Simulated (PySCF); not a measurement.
# Distorted geometries of Ac(NH2)3

Ac(NH2)3 (singlet). PySCF 2.14.0, RKS r2SCAN, Ac Stuttgart RSC 1997 with ECP60, N def2-SVP, H def2-SVP; non-relativistic Hamiltonian with scalar-relativistic core potentials where named; density fitting; no spin-orbit coupling. Relaxed geometry:

```xyz
10

Ac    0.0000    0.0000    0.0000
N     2.3822    0.0000    0.0000
H     3.0124   -0.8077   -0.0002
H     3.0125    0.8076    0.0002
N    -1.1911    2.0630    0.0000
H    -0.8067    3.0127   -0.0002
H    -2.2057    2.2050    0.0002
N    -1.1911   -2.0630    0.0000
H    -2.2057   -2.2050   -0.0002
H    -0.8068   -3.0127    0.0002
```

Problem. Order these distorted geometries by energy above the relaxed one, lowest first.
A.
```xyz
10

Ac    0.0115   -0.0170    0.0144
N     2.4127   -0.0362   -0.0440
H     3.0007   -0.7816    0.0084
H     3.0321    0.8076    0.0364
N    -1.2245    2.0299    0.0418
H    -0.7839    3.0040    0.0113
H    -2.2423    2.2325   -0.0455
N    -1.1984   -2.0259   -0.0336
H    -2.2269   -2.1889    0.0082
H    -0.7809   -3.0242    0.0027
```
B.
```xyz
10

Ac   -0.0027    0.0063   -0.0135
N     2.3752    0.0038    0.0011
H     3.0405   -0.8158    0.0004
H     3.0101    0.8540   -0.0041
N    -1.1687    2.0579   -0.0132
H    -0.7996    3.0114    0.0116
H    -2.1787    2.2197    0.0063
N    -1.2080   -2.0934   -0.0002
H    -2.2265   -2.2253    0.0271
H    -0.8416   -3.0186   -0.0155
```
C.
```xyz
10

Ac   -0.0583   -0.2591    0.0794
N     2.4615    0.0015    0.0181
H     2.8952   -0.7633   -0.0170
H     2.9217    0.7771    0.0476
N    -1.1337    2.0317   -0.0276
H    -0.7528    3.2703   -0.0243
H    -2.1123    2.2306   -0.0477
N    -1.0830   -1.9568    0.0740
H    -2.3005   -2.2859   -0.0561
H    -0.8378   -3.0462   -0.0462
```

Solution. B (0.08 eV), A (0.29 eV), C (4.83 eV).

Problem. Which forces (eV/Å) act in the one that lies 0.29 eV up?

Solution. 
```
Ac   0.14  0.42 -0.04
N   -2.07  3.91  0.04
H    2.52 -3.10  0.15
H   -0.59 -0.83 -0.14
N    0.14  1.55 -0.22
H   -0.67 -1.45  0.08
H    0.67 -0.17  0.11
N    0.00 -2.25  0.19
H    0.70  0.07 -0.07
H   -0.84  1.84 -0.11
```
Forces carry noise of the integration grid, about 0.01 to 0.03 eV/Å.

No frequency check is given that shows the relaxed geometry to be a minimum.

Cost: 3 timed runs behind this (inputs of 10 atoms) needed 9.9 s to 2.9 min of wall time each, on 4 threads of Arm Neoverse V1. The hosts were shared with other jobs.
